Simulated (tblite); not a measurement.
Species: C8H14Si.
SMILES with atom numbers: `[CH3:1][C:2]#[C:3]/[CH:4]=[C:5](\[SiH3:6])[CH:7]([CH3:8])[CH3:9]` (hydrogens: H10, H11, H12 on C1; H13 on C4; H14, H15, H16 on Si6; H17 on C7; H18, H19, H20 on C8; H21, H22, H23 on C9)

Structure used (GFN2-xTB), in Å, numbered top down from 1:
```xyz
23
C8H14Si angstrom
C      4.4163   -0.5678   -0.3007
C      2.9725   -0.5486   -0.3679
C      1.7695   -0.5064   -0.4019
C      0.3654   -0.5300   -0.4898
C     -0.4473    0.3667    0.0842
Si     0.1863    1.8099    1.1174
C     -1.9499    0.2423   -0.0386
C     -2.4185   -0.1535   -1.4393
C     -2.4554   -0.7616    1.0010
H      4.8097    0.4416   -0.4241
H      4.7402   -0.9534    0.6669
H      4.8219   -1.2047   -1.0872
H     -0.0266   -1.3549   -1.0769
H      1.5483    1.5806    1.5895
H     -0.7137    1.9748    2.2657
H      0.1259    3.0303    0.3036
H     -2.3886    1.2196    0.1957
H     -2.1483   -1.1809   -1.6712
H     -3.5016   -0.0706   -1.5040
H     -1.9759    0.4996   -2.1888
H     -3.5406   -0.8360    0.9650
H     -2.1605   -0.4505    2.0011
H     -2.0336   -1.7466    0.8104
```

All values are computed: GFN2-xTB (tblite) harmonic vibrations without scaling, gas phase. Errors from tens to a few hundred cm⁻¹ against measured bands are possible. Modes of hydrogen on silicon can be 10 to 20 % off. One conformer, not necessarily the lowest. The optimisation stopped once no atom felt more than 0.01 eV/Å.

Lowest wavenumbers of the output (negative numbers stand for imaginary wavenumbers):
```
mode    cm-1
  1     -28.9
  2     -11.3
  3      39.1
  4      69.8
  5      78.4
  6     175.8
  7     192.8
  8     204.0
```

Task: Is this structure a minimum?

Result: Not by this Hessian. 1 mode is imaginary beyond 20i (29i cm⁻¹), and 1 more slightly so (11.3i). The curvature is small, so loose convergence or finite differences may be the whole cause.

Task: Which atoms move in the imaginary modes?

Result: 29i: H14 (Si–H hydrogen) 20 %, H16 (Si–H hydrogen) 19 %, C9 (methyl carbon) 12 %, Si6 (SiH3 silicon) 11 %; 11i: H10 (methyl hydrogen) 33 %, H11 (methyl hydrogen) 33 %, H12 (methyl hydrogen) 32 %. These are shares of the mass-weighted motion.

Task: What is the remedy?

Result: Step along such a mode in both directions, optimise again with tighter thresholds and repeat the frequencies. The zero-point energy of this point (116.1 kcal/mol) counts the 61 real modes alone, and thermal corrections from it aren't those of a minimum.

The GFN2-xTB harmonic vibrations run behind this (23 atoms in its input) took 1.9 s of wall time on one thread of Arm Neoverse N1, with a peak memory of 0.18 GiB. The host was shared with other jobs, which can slow a run.
